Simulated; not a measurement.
Reactions of CH5FO2Si, SMILES `O[SiH2]OCF`.

Computed with an electronic-structure code on PBE0-D4/def2-TZVP structures; ΔE is electronic, products minus reactants. CCSD(T)/CBS is the MP2 limit (def2-TZVPP, def2-QZVPP) plus CCSD(T) − MP2 in def2-TZVPP, frozen cores. This one scheme is used for every species. Each species was taken in one conformer, which may not be the lowest. Close contacts that the SMILES don't draw, and that count in the energies: F···Al 2.06 Å in `[CH3][AlH][SiH2]CF`.

**Question.** Order these by ΔE at CCSD(T)/CBS, lowest first. (An estimate is asked.)
A. `O[SiH2]OCF` + `FCF` → `O[SiH2]C(F)F` + `OCF`
B. `O[SiH2]OCF` + `CC(N)=S` → `NC(=S)[SiH2]O` + `COCF`
C. `O[SiH2]OCF` + `N=C=O` → `O=C=N[SiH2]O` + `OCF`
D. `O[SiH2]OCF` + `[CH3][AlH][SiH3]` → `[CH3][AlH][SiH2]CF` + `O[SiH2]O`
E. `O[SiH2]OCF` + `CC(=N)O` → `CC(=N)O[SiH2]O` + `OCF`
F. `O[SiH2]OCF` + `N[SiH2][SiH3]` → `O[SiH2]N[SiH2][SiH3]` + `OCF`

**Answer.** D (-54.9 kJ/mol), E (-10.3 kJ/mol), C (-0.5 kJ/mol), F (+24.1 kJ/mol), A (+132.9 kJ/mol), B (+154.3 kJ/mol).

Largest T1 diagnostic: 0.018, for `N=C=O`.

Wall times of runs on species here: PBE0-D4/def2-TZVP vibrational analysis (10 runs), 7 s to 3.6 min each. They ran on 2 to 4 threads of various Arm Neoverse and Intel Xeon processors (where recorded). Some shared hosts; development build.
